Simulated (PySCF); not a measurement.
# Mayer bond orders and bond lengths

Species: (H2Ga-mu-TeMe)2, C₂H₁₀Ga₂Te₂.
Z-matrix (Å and degrees, PBE0-D3(BJ)/def2-SVP geometry), rows numbered from 1:
```
Ga
H   1  1.5655
H   1  1.5723  2  128.39
Te  1  2.7048  2  106.99  3   127.19
C   4  2.1655  1   95.98  2  -169.69
Ga  4  2.7043  1   79.10  2    95.88
H   6  1.5721  4  105.76  1   124.82
H   6  1.5657  4  107.00  1   -95.49
Te  1  2.7025  2  107.36  3  -127.56
C   9  2.1656  1   95.45  2   169.61
H   5  1.0967  4  107.78  1   136.85
H   5  1.0968  4  109.09  1    17.32
H   5  1.0969  4  108.87  1  -103.60
H  10  1.0967  9  107.75  1  -142.95
H  10  1.0969  9  108.87  1   -23.42
H  10  1.0968  9  109.04  1    97.51
```

Bond orders from the PBE0/pcSseg-1 (pcSseg-2 on Ga, def2-TZVP on Te) density (PySCF). One conformer (not necessarily the lowest) at the PBE0-D3(BJ)/def2-SVP geometry, without solvent, vibrations or thermal averaging. Atoms past krypton carry effective core potentials; spin–orbit coupling is left out. The calculation is non-relativistic apart from the core potentials, for gallium too.

**Question.** Give the Mayer order of every bond, beside its length.

**Answer.** 
```json
{"bond": "Ga1–H2", "length (Å)": "1.566", "Mayer order": "0.926"}
{"bond": "Ga1–H3", "length (Å)": "1.572", "Mayer order": "0.914"}
{"bond": "Ga1–Te4", "length (Å)": "2.705", "Mayer order": "0.730"}
{"bond": "Ga1–Te9", "length (Å)": "2.703", "Mayer order": "0.731"}
{"bond": "Te4–C5", "length (Å)": "2.166", "Mayer order": "1.060"}
{"bond": "Te4–Ga6", "length (Å)": "2.704", "Mayer order": "0.731"}
{"bond": "C5–H11", "length (Å)": "1.097", "Mayer order": "0.947"}
{"bond": "C5–H12", "length (Å)": "1.097", "Mayer order": "0.936"}
{"bond": "C5–H13", "length (Å)": "1.097", "Mayer order": "0.936"}
{"bond": "Ga6–H7", "length (Å)": "1.572", "Mayer order": "0.914"}
{"bond": "Ga6–H8", "length (Å)": "1.566", "Mayer order": "0.926"}
{"bond": "Ga6–Te9", "length (Å)": "2.703", "Mayer order": "0.731"}
{"bond": "Te9–C10", "length (Å)": "2.166", "Mayer order": "1.060"}
{"bond": "C10–H14", "length (Å)": "1.097", "Mayer order": "0.947"}
{"bond": "C10–H15", "length (Å)": "1.097", "Mayer order": "0.935"}
{"bond": "C10–H16", "length (Å)": "1.097", "Mayer order": "0.935"}
```

**Question.** Sum the orders of all bonds at each heavy atom with more than one neighbour.

**Answer.** Ga1 3.301, Te4 2.521, C5 3.879, Ga6 3.302, Te9 2.522, C10 3.877. Orders between atoms that aren't bonded are not in these sums.

The Mayer order sums products of elements of PS (density times overlap matrix) between the two atoms' basis functions, so it depends on the basis set.

The PySCF run behind this (16 atoms in its input) took 5.6 min on one thread of Intel Xeon at 2.5 GHz, with a peak memory of 1.6 GiB. The host was shared, so the time is rough.
